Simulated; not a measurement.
Species: Hs2+. Configuration: [Rn] 5f14 6d5 7s1. Method: scalar-relativistic Kohn-Sham, PBEsol, spin-polarised, spherical densities, point nucleus; open shells are filled with parallel spins first (spin-orbit coupling, left out, can overturn this in heavy ions); computed with a radial shooting solver on a logarithmic mesh with Libxc functionals.

Unscreened Slater integrals over Kohn-Sham orbitals (cm^-1). They are taken over the spin-up orbitals.

integral    value
F0(6d,6d)  105410
F2(6d,6d)   56402
F4(6d,6d)   37746
F0(6d,7s)   89407
G2(6d,7s)   33412
F0(6d,5f)  131680
F2(6d,5f)   38791
F4(6d,5f)   19286
G1(6d,5f)   14609
G3(6d,5f)   12562
G5(6d,5f)  9960.5
F0(6d,6p)  121650
F2(6d,6p)   59019
G1(6d,6p)   65432
G3(6d,6p)   41164
F0(7s,7s)   80822
F0(7s,5f)  102330
G3(7s,5f)  5049.8
F0(7s,6p)   97033
G1(7s,6p)   12166
F0(5f,5f)  246850
F2(5f,5f)  124900
F4(5f,5f)   82800
F6(5f,5f)   61332
F0(5f,6p)  178270
F2(5f,6p)   72908
G2(5f,6p)   38028
G4(5f,6p)   29638
F0(6p,6p)  152580
F2(6p,6p)   83655

Derived for the open shells (J is the average intra-shell exchange parameter used in DFT+U). 6d: Racah B = F2/49 - 5 F4/441 = 723.1 cm^-1, C = 35 F4/441 = 2996 cm^-1, C/B = 4.14, F4/F2 = 0.669, J = (F2 + F4)/14 = 6725 cm^-1.

Run time: the run behind this took 0.7 s on one thread (processor not recorded).
